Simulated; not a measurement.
The numbers below are computed, except where a source is named.
Es3+, 96 electrons, occupied as [Rn] 5f9.5 7s0.5 (fractional occupations, a model configuration).

Level of theory: scalar-relativistic Kohn-Sham, PW91, spin-unpolarised, spherical densities, finite nucleus; Fermi nuclear charge, rms radius 5.85 fm (estimated from 0.836 A^(1/3) + 0.57 fm) (a radial shooting solver on a logarithmic mesh with Libxc functionals).

Energy parts (eV):
| part | energy |
|---|---|
| total | -919613.49 |
| kinetic | 1117513.51 |
| electron-nucleus | -2357919.94 |
| Hartree | 335523.50 |
| exchange-correlation | -14730.56 |

Orbitals (lengths in bohr, moments of r in powers of bohr):
orbital  occ.  eigenvalue (eV)   <1/r>       <r^4>
1s          2        -139030.8   140.8   1.312e-07
2s          2        -26784.52   33.26  0.00001728
2p          6        -21639.85   26.56  0.00001707
3s          2        -6943.742   12.16   0.0006077
3p          6        -5539.290   10.31   0.0007701
3d         10        -4454.112   9.474   0.0006014
4s          2        -1867.104   5.332     0.01183
4p          6        -1409.630   4.593     0.01709
4d         10        -996.3338   4.144     0.02103
4f         14        -575.7167   3.806     0.02162
5s          2        -453.2219   2.463      0.1939
5p          6        -306.8165   2.098      0.3273
5d         10        -165.8205   1.763      0.6276
6s          2         -89.9473   1.058       4.408
6p          6         -54.7459  0.8309       10.79
5f        9.5         -37.2646   1.231       3.742
7s        0.5         -25.3041  0.4309       129.3

The highest occupied level is 7s at -25.304 eV. The density falls to 0.001 e/bohr^3 at r = 3.69 bohr. The electron density at the nucleus is 1.256e+07 e/bohr^3 (large components only). Summed over all electrons, <r^2> = 51.74 bohr^2, which gives a Langevin (diamagnetic) susceptibility term of -41 x 10^-6 cm^3/mol.

Run time: the run behind this took 0.19 s on one thread (processor not recorded).
